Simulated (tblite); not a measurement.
F₃Ge, charge +1, singlet, at a GFN2-xTB geometry (a state made from the parent by changing its charge); GFN1-xTB (tblite).

tblite was given this input:
```
$ tblite run mol.xyz --method gfn1 --charge 1 --spin 0 --json tblite.json --no-restart

# file mol.xyz
4

F     -1.06955497    -1.29731150     0.03732072
Ge     0.00000000     0.00000000    -0.00000000
F      1.65849644    -0.27790088    -0.02276996
F     -0.58894146     1.57521237    -0.01455076
```

### Question
Write the output that tblite gives for this input, abridged.

### Answer

```
xTB calculator
 | screened Coulomb repulsion
 | Coulomb electrostatics
 |  * isotropic Klopman-Ohno-Mataga-Nishimoto electrostatics
 |  * onsite third-order electrostatics
 | DFT-D3(BJ) dispersion correction

halogen bonding energy    0.0000000000000E+00 Eh
repulsion energy          1.6803750424858E-02 Eh
dispersion energy        -6.0346074003890E-04 Eh
number of electrons       2.4000000000000E+01 e
integral cutoff           4.0000000000000E+01 bohr

------------------------------------------------------------
  cycle        total energy    energy error   density error
------------------------------------------------------------
      1     -14.39639891097  -1.4412599E+01   9.3067134E-01
      2     -18.49936613335  -4.1029672E+00   3.2466639E+00
      3     -16.38716700733   2.1121991E+00   3.1088535E-01
      4     -16.53239852767  -1.4523152E-01   7.8237063E-02
      5     -16.51459025773   1.7808270E-02   8.9946171E-02
      6     -16.53795701876  -2.3366761E-02   4.2204858E-02
      7     -16.53464724228   3.3097765E-03   4.1618728E-02
      8     -16.53603772736  -1.3904851E-03   3.5187811E-02
      9     -16.53757436125  -1.5366339E-03   1.8786042E-02
     10     -16.53818879113  -6.1442988E-04   5.3818188E-03
     11     -16.53824056164  -5.1770515E-05   1.0894680E-03
     12     -16.53824277960  -2.2179561E-06   5.9372513E-05
     13     -16.53824278620  -6.5975065E-09   2.3380822E-07
------------------------------------------------------------

electronic energy        -1.6554443075881E+01 Eh
total energy             -1.6538242786196E+01 Eh

Post processing:
 | Mayer-Wiberg bond orders

[Info] JSON dump of results written to 'tblite.json'
```
